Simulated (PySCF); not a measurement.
Stepwise substitution at one centre (C OCH3-SiH3). Isolated molecules, 0 K electronic values unless said otherwise. One relaxed conformer stands for each flexible species; it need not be the lowest. Strings in code marks are SMILES.

Level of theory: B3LYP-D3(BJ)/def2-TZVP // PBE0-D4/def2-SVP (PySCF 2.14.0). B3LYP has the VWN-RPA correlation part, as in Gaussian. Excitations are Tamm–Dancoff values on a coarser integration grid. The basis has no diffuse functions, so Rydberg states are missing or too high.

| species | S1–T1 gap (TDA) (eV) | T1 excitation (TDA) (eV) | S1 oscillator strength |
|---|---|---|---|
| 0 of 4 OCH3 replaced by SiH3 (`COC(OC)(OC)OC`) | 0.13 | [?] | 0.004 |
| 1 of 4 OCH3 replaced by SiH3 (`COC(OC)(OC)[SiH3]`) | [?] | 6.39 | 0.069 |
| 2 of 4 OCH3 replaced by SiH3 | 0.49 | 5.92 | [?] |
| 3 of 4 OCH3 replaced by SiH3 (`C([SiH3])([SiH3])(OC)[SiH3]` (C–O–C–Si torsion 64°)) | 0.38 | 5.42 | 0.032 |
| 4 of 4 OCH3 replaced by SiH3 | – | – | 0.035 |

Question: Some entries are withheld; supply them.

Answer: 
- 0 of 4 OCH3 replaced by SiH3 (`COC(OC)(OC)OC`), T1 excitation (TDA) (eV): 7.80
- 1 of 4 OCH3 replaced by SiH3 (`COC(OC)(OC)[SiH3]`), S1–T1 gap (TDA) (eV): 0.53
- 2 of 4 OCH3 replaced by SiH3, S1 oscillator strength: 0.111
